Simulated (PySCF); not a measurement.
A series of related molecules.

All values: CAM-B3LYP/def2-SVPD (PySCF) at PBE0-D3(BJ)/def2-SVP geometries, gas phase, one conformer each. Core orbitals are frozen in the response; Δα² is half the sum of the squared differences of the principal polarisabilities. Atoms past krypton carry effective core potentials. The calculation is non-relativistic apart from the core potentials, for germanium too.

(1) Rank by dipole moment, highest first.
A. Os(C5H4Me)(CO)2(SiCl3) (`C[c-]12->[Os+]345(<-[C-]#[O+])(<-[C-]#[O+])(<-[cH]([cH]->3[cH]->41)[cH]->52)[Si](Cl)(Cl)Cl`)
B. Os(C5H4Me)(CO)2(SnCl3) (`C[c-]12->[Os+]345(<-[C-]#[O+])(<-[C-]#[O+])(<-[cH]([cH]->3[cH]->41)[cH]->52)[Sn]([Cl])([Cl])[Cl]`)
C. Os(C5H4Me)(CO)2(SiH3) (`C[c-]12->[Os+]345([SiH3])(<-[C-]#[O+])(<-[C-]#[O+])<-[cH]([cH]->3[cH]->41)[cH]->52`)

(2) Rank by polarisability anisotropy Δα, lowest first.
A. Os(C5H4Me)(CO)2(GeH3), `C[c-]12->[Os+]345([GeH3])(<-[C-]#[O+])(<-[C-]#[O+])<-[cH]([cH]->3[cH]->41)[cH]->52`
B. Os(C5H4Me)(CO)2(SiH3), `C[c-]12->[Os+]345([SiH3])(<-[C-]#[O+])(<-[C-]#[O+])<-[cH]([cH]->3[cH]->41)[cH]->52`
C. Os(C5H4Me)(CO)2(SnCl3), `C[c-]12->[Os+]345(<-[C-]#[O+])(<-[C-]#[O+])(<-[cH]([cH]->3[cH]->41)[cH]->52)[Sn]([Cl])([Cl])[Cl]`

(3) Rank by HOMO energy, highest first.
A. `C[c-]12->[Os+]345(<-[C-]#[O+])(<-[C-]#[O+])(<-[cH]([cH]->3[cH]->41)[cH]->52)[Si](Cl)(Cl)Cl` (Os(C5H4Me)(CO)2(SiCl3))
B. `C[c-]12->[Os+]345(<-[C-]#[O+])(<-[C-]#[O+])(<-[cH]([cH]->3[cH]->41)[cH]->52)[Sn]([Cl])([Cl])[Cl]` (Os(C5H4Me)(CO)2(SnCl3))
C. `C[c-]12->[Os+]345([GeH3])(<-[C-]#[O+])(<-[C-]#[O+])<-[cH]([cH]->3[cH]->41)[cH]->52` (Os(C5H4Me)(CO)2(GeH3))

Results:

(1) B (9.58 D), A (7.25 D), C (5.14 D).

(2) B (4.38 Å³), A (4.66 Å³), C (7.01 Å³).

(3) C (-7.89 eV), A (-8.44 eV), B (-8.64 eV).

All values together:

| SMILES | formula | μ (D) | HOMO (eV) | LUMO (eV) | α (Å³) | Δα (Å³) | electrons | α per electron (Å³) |
| --- | --- | --- | --- | --- | --- | --- | --- | --- |
| C[c-]12->[Os+]345([GeH3])(<-[C-]#[O+])(<-[C-]#[O+])<-[cH]([cH]->3[cH]->41)[cH]->52 | C8H10GeO2Os | 5.12 | -7.89 | 0.26 | 23.73 | 4.66 | 182 | 0.130 |
| C[c-]12->[Os+]345([SiH3])(<-[C-]#[O+])(<-[C-]#[O+])<-[cH]([cH]->3[cH]->41)[cH]->52 | C8H10O2OsSi | 5.14 | -7.90 | 0.23 | 23.07 | 4.38 | 164 | 0.141 |
| C[c-]12->[Os+]345(<-[C-]#[O+])(<-[C-]#[O+])(<-[cH]([cH]->3[cH]->41)[cH]->52)[Si](Cl)(Cl)Cl | C8H7Cl3O2OsSi | 7.25 | -8.44 | -0.19 | 27.82 | 4.81 | 212 | 0.131 |
| C[c-]12->[Os+]345(<-[C-]#[O+])(<-[C-]#[O+])(<-[cH]([cH]->3[cH]->41)[cH]->52)[Sn]([Cl])([Cl])[Cl] | C8H7Cl3O2OsSn | 9.58 | -8.64 | -1.39 | 30.80 | 7.01 | 248 | 0.124 |

Conformers: `C[c-]12->[Os+]345([GeH3])(<-[C-]#[O+])(<-[C-]#[O+])<-[cH]([cH]->3[cH]->41)[cH]->52` (singlet state); `C[c-]12->[Os+]345([SiH3])(<-[C-]#[O+])(<-[C-]#[O+])<-[cH]([cH]->3[cH]->41)[cH]->52` (singlet state); `C[c-]12->[Os+]345(<-[C-]#[O+])(<-[C-]#[O+])(<-[cH]([cH]->3[cH]->41)[cH]->52)[Si](Cl)(Cl)Cl` (singlet state); `C[c-]12->[Os+]345(<-[C-]#[O+])(<-[C-]#[O+])(<-[cH]([cH]->3[cH]->41)[cH]->52)[Sn]([Cl])([Cl])[Cl]` (singlet state).

Timing: 4 timed runs behind this (TDDFT CAM-B3LYP/def2-SVPD; inputs of 22 atoms) needed 2.7 to 5.5 min of wall time each, on 2 threads of various AMD EPYC and Intel Xeon processors. The hosts were shared with other jobs, which can slow a run.
